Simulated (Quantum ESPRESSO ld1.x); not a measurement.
Species: Bk XXI. Configuration: [Xe] 4f14 5d9.

Calculated with ld1.x of Quantum ESPRESSO 7.5: Dirac Kohn-Sham, PW91, spin-unpolarised, spherical densities, point nucleus; open shells fill j = l - 1/2 first.

Energy parts (eV):
part                    energy
total                  -873573
kinetic                1108760
electron-nucleus      -2256788
Hartree                 288457
exchange-correlation    -14001

Orbitals (lengths in bohr, moments of r in powers of bohr; <r^-3> diverges for s and p1/2; r(90%) holds 90 % of the orbital's charge):
orbital  occ.  eigenvalue (eV)  r(90%)  <1/r>  <r^-3>      <r^2>  small-component weight
1s1/2       2          -132458  0.0234  136.1       -  0.0002239                1.45e-01
2s1/2       2         -25599.7  0.0826  34.81       -   0.003270                3.45e-02
2p1/2       2         -24730.2  0.0712  34.64       -   0.002228                3.46e-02
2p3/2       4         -19726.5  0.0857  24.24   42910   0.003388                2.86e-02
3s1/2       2         -6894.23   0.201  12.57       -    0.02121                1.19e-02
3p1/2       2         -6501.24   0.193  12.44       -    0.01896                1.19e-02
3p3/2       4         -5331.53   0.220  9.680   10900    0.02501                1.01e-02
3d3/2       4         -4726.90   0.196  9.584    1950    0.01863                9.99e-03
3d5/2       6         -4497.44   0.203  9.061    1453    0.02023                9.56e-03
4s1/2       2         -2124.61   0.419  5.398       -    0.09694                4.44e-03
4p1/2       2         -1945.22   0.421  5.278       -    0.09606                4.33e-03
4p3/2       4         -1630.51   0.473  4.332    2981     0.1221                3.65e-03
4d3/2       4         -1350.53   0.476  4.160   507.4     0.1195                3.44e-03
4d5/2       6         -1293.68   0.491  3.977   367.2     0.1274                3.28e-03
4f5/2       6         -925.627   0.487  3.736   94.18     0.1164                2.94e-03
4f7/2       8         -910.036   0.494  3.667   87.54     0.1201                2.88e-03
5s1/2       2         -797.405   0.827  2.485       -     0.3873                1.57e-03
5p1/2       2         -723.502   0.855  2.382       -     0.4105                1.48e-03
5p3/2       4         -638.305   0.948  2.044   818.9     0.5067                1.26e-03
5d3/2       4         -527.455    1.02  1.875   126.9     0.5782                1.10e-03
5d5/2       5         -513.353    1.05  1.812   92.09     0.6092                1.05e-03
6s1/2       0         -400.564    1.48  1.311       -      1.277                6.48e-04
6p1/2       0         -369.700    1.55  1.251       -      1.389                6.07e-04
6p3/2       0         -340.008    1.67  1.122   293.9      1.633                5.43e-04

The highest occupied level is 5d5/2 at -513.35 eV. Summed over all electrons, <r^2> = 13.16 bohr^2, which gives a Langevin (diamagnetic) susceptibility term of -10.4 x 10^-6 cm^3/mol.

Run time: the run behind this took 0.83 s (wall time) on one thread (processor not recorded).
